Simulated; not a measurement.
Cu3+, configuration [Ne] 3s1 3p6 3d8 4p1 (not the ground configuration). All-electron calculation, scalar-relativistic Kohn-Sham, BLYP, spin-unpolarised, spherical densities, finite nucleus; Fermi nuclear charge, rms radius 3.8823 fm. Program: a radial shooting solver on a logarithmic mesh with Libxc functionals.

Unscreened Slater integrals over Kohn-Sham orbitals (hartree).

\begin{tabular}{lr}
integral & value \\ \hline
F0(4p,4p) & 0.39619 \\
F2(4p,4p) & 0.21126 \\
F0(4p,3d) & 0.50672 \\
F2(4p,3d) & 0.11968 \\
G1(4p,3d) & 0.045795 \\
G3(4p,3d) & 0.041063 \\
F0(4p,3p) & 0.51226 \\
F2(4p,3p) & 0.10755 \\
G0(4p,3p) & 0.028068 \\
G2(4p,3p) & 0.032641 \\
F0(4p,3s) & 0.51383 \\
G1(4p,3s) & 0.031869 \\
F0(3d,3d) & 1.1372 \\
F2(3d,3d) & 0.53531 \\
F4(3d,3d) & 0.33486 \\
F0(3d,3p) & 1.1843 \\
F2(3d,3p) & 0.56561 \\
G1(3d,3p) & 0.69469 \\
G3(3d,3p) & 0.42540 \\
F0(3d,3s) & 1.2042 \\
G2(3d,3s) & 0.53006 \\
F0(3p,3p) & 1.2448 \\
F2(3p,3p) & 0.62363 \\
F0(3p,3s) & 1.2657 \\
G1(3p,3s) & 0.83842 \\
F0(3s,3s) & 1.2886 \\
\end{tabular}

Derived for the open shells (J is the average intra-shell exchange parameter used in DFT+U). 3d: Racah B = F2/49 - 5 F4/441 = 0.007128 hartree, C = 35 F4/441 = 0.02658 hartree, C/B = 3.73, F4/F2 = 0.626, J = (F2 + F4)/14 = 0.06216 hartree. 4p: J = F2/5 = 0.04225 hartree.

The run behind this took 0.12 s (wall time) on one thread (processor not recorded).
